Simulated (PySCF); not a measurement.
HOSi, charge +1, singlet, at a GFN2-xTB geometry (a state made from the parent by changing its charge), atoms displaced at random by about 0.08 Å a coordinate; PBE0/cc-pVDZ, gradient (PySCF).

Input for PySCF:
```python
from pyscf import gto, scf, dft

mol = gto.Mole()
mol.atom = '''
    O     0.14366745    0.06084444   -0.94417194
    Si    0.04738107   -0.10276702    0.52343387
    H     0.04118553    0.06450813    1.79679460
'''
mol.basis = 'cc-pvdz'
mol.charge = 1
mol.verbose = 4
mol.build()

mf = dft.RKS(mol)
mf.xc = 'pbe0'
mf.grids.level = 0
mf.kernel()
g = mf.nuc_grad_method()
g.grid_response = False
grad = g.kernel()
```

Problem. What does PySCF print? Leave out banner, timings and long lists.

Solution. 
```
PySCF version 2.14.0

[INPUT] verbose = 4
[INPUT] num. atoms = 3
[INPUT] num. electrons = 22
[INPUT] charge = 1
[INPUT] spin (= nelec alpha-beta = 2S) = 0
[INPUT] symmetry False subgroup None
[INPUT] Mole.unit = angstrom
[INPUT] Symbol           X                Y                Z      unit          X                Y                Z       unit  Magmom
[INPUT]  1 O      0.143667450000   0.060844440000  -0.944171940000 AA    0.271492133515   0.114979327803  -1.784226381099 Bohr   0.0
[INPUT]  2 Si     0.047381070000  -0.102767020000   0.523433870000 AA    0.089537245789  -0.194201522438   0.989146658621 Bohr   0.0
[INPUT]  3 H      0.041185530000   0.064508130000   1.796794600000 AA    0.077829371995   0.121902698508   3.395449696097 Bohr   0.0

nuclear repulsion = 47.3621989637288
number of shells = 13
number of NR pGTOs = 74
number of NR cGTOs = 37
basis = cc-pvdz
ecp = {}

******** <class 'pyscf.dft.rks.RKS'> ********
method = RKS
initial guess = minao
damping factor = 0
level_shift factor = 0
DIIS = <class 'pyscf.scf.diis.CDIIS'>
diis_start_cycle = 1
diis_space = 8
diis_damp = 0
SCF conv_tol = 1e-09
SCF conv_tol_grad = None
SCF max_cycles = 50
direct_scf = True
direct_scf_tol = 1e-13
XC library pyscf.dft.libxc version 7.1.2
    S. Lehtola, C. Steigemann, M. J. T. Oliveira, and M. A. L. Marques,  SoftwareX 7, 1–5 (2018)
XC functionals = pbe0
    C. Adamo and V. Barone,  J. Chem. Phys. 110, 6158 (1999)
    M. Ernzerhof and G. E. Scuseria,  J. Chem. Phys. 110, 5029 (1999)
radial grids:
    Treutler-Ahlrichs [JCP 102, 346 (1995); DOI:10.1063/1.469408] (M4) radial grids

becke partition: Becke, JCP 88, 2547 (1988); DOI:10.1063/1.454033
pruning grids: <function nwchem_prune>
grids dens level: 0
symmetrized grids: False
atomic radii adjust function: <function treutler_atomic_radii_adjust>
small_rho_cutoff = 0
Set gradient conv threshold to 3.16228e-05
Initial guess from minao.
tot grids = 3336
init E= -365.190349518313
  HOMO = -0.474168860875945  LUMO = -0.130476508120283  gap/eV = 9.35235
cycle= 1 E= -364.448418099074  delta_E= 0.742  |g|= 0.958  |ddm|= 1.63
  HOMO = -0.470719024639653  LUMO = -0.305933841934157  gap/eV = 4.48403
cycle= 2 E= -360.655772446236  delta_E= 3.79  |g|= 3.47  |ddm|= 3.21
  HOMO = -0.649085260924343  LUMO = -0.387203606819691  gap/eV = 7.12616
cycle= 3 E= -364.690119107792  delta_E= -4.03  |g|= 0.084  |ddm|= 2.75
  HOMO = -0.629429785648025  LUMO = -0.378739786586298  gap/eV = 6.82162
cycle= 4 E= -364.691825972478  delta_E= -0.00171  |g|= 0.0615  |ddm|= 0.13
  HOMO = -0.637467666548572  LUMO = -0.378138653344137  gap/eV = 7.05670
cycle= 5 E= -364.692543351467  delta_E= -0.000717  |g|= 0.0319  |ddm|= 0.0308
  HOMO = -0.638495601975018  LUMO = -0.377009387240305  gap/eV = 7.11540
cycle= 6 E= -364.69274185276  delta_E= -0.000199  |g|= 0.0128  |ddm|= 0.0153
  HOMO = -0.639590249449991  LUMO = -0.37687113122523  gap/eV = 7.14895
cycle= 7 E= -364.692778612323  delta_E= -3.68e-05  |g|= 0.000904  |ddm|= 0.00871
  HOMO = -0.639465011082984  LUMO = -0.376741036551795  gap/eV = 7.14908
cycle= 8 E= -364.692778761244  delta_E= -1.49e-07  |g|= 0.000261  |ddm|= 0.000459
  HOMO = -0.6394375168785  LUMO = -0.376739814692925  gap/eV = 7.14837
cycle= 9 E= -364.69277877668  delta_E= -1.54e-08  |g|= 1.55e-05  |ddm|= 0.000185
  HOMO = -0.639437360140247  LUMO = -0.376740948887861  gap/eV = 7.14833
cycle= 10 E= -364.692778776765  delta_E= -8.44e-11  |g|= 1.83e-06  |ddm|= 2.16e-05
  HOMO = -0.639437385372529  LUMO = -0.37674096032533  gap/eV = 7.14833
Extra cycle  E= -364.692778776766  delta_E= -1.71e-12  |g|= 1.55e-06  |ddm|= 3.87e-06
converged SCF energy = -364.692778776766

******** <class 'pyscf.grad.rks.Gradients'> for <class 'pyscf.dft.rks.RKS'> ********
unit = Eh/Bohr
grid_response = False
--------------- RKS gradients ---------------
         x                y                z
0 O    -0.0015778107     0.0000791888     0.0487454048
1 Si    -0.0008749526     0.0075784454     0.0706441157
2 H     0.0021518334    -0.0087264488    -0.1146907425
----------------------------------------------
```
